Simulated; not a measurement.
`OCC[SiH2]S` → `[SiH3]OCCS`  (isomerisation)

Isolated molecules relaxed with PBE0-D4/def2-TZVP; ΔE leaves out vibrations. CBS: MP2 limit from def2 TZ/QZ plus the TZ coupled-cluster correction, frozen cores. DFT in def2-TZVPP. Each species was taken in one conformer, which may not be the lowest.

CCSD(T)/CBS gives +4.7 kcal/mol.

Q: Another level gave +3.0 kcal/mol. Which?
A. r2SCAN/def2-TZVPP
B. CCSD(T)/def2-TZVPP
C. B2PLYP/def2-TZVPP
D. PBE0-D4/def2-TZVPP

A: C. B2PLYP 3.0, r2SCAN 5.6, PBE0-D4 7.1, CCSD(T)/def2-TZVPP 4.2 kcal/mol.

Largest T1 diagnostic among the species: 0.011.

The D4 term adds +1.3 kcal/mol with B3LYP and +0.7 kcal/mol with PBE0; it sums over pairs of atoms, weighted by their polarisabilities, and B3LYP, whose exchange is more repulsive, gets the larger term. In def2-TZVPP, CCSD(T) changes the Hartree–Fock value by +5.1 kcal/mol (the triples alone add +0.6 kcal/mol) and MP2 changes it by +5.6 kcal/mol.

B3LYP here is the variant with VWN-RPA as its local correlation; programs differ in this.

CCSD(T)/CBS has its own doubt, a few kJ/mol and more with outer-core shells, so smaller differences from it don't rank the levels.

Wall times of runs on species here (13 atoms): PBE0-D4/def2-TZVPP single point (2 runs), 3.2 to 4.9 s each; PBE0-D4/def2-TZVP vibrational analysis, 4.7 min. They ran on 4 threads of Arm Neoverse V2 (where recorded). Some hosts were shared with other jobs. The program was a development build.
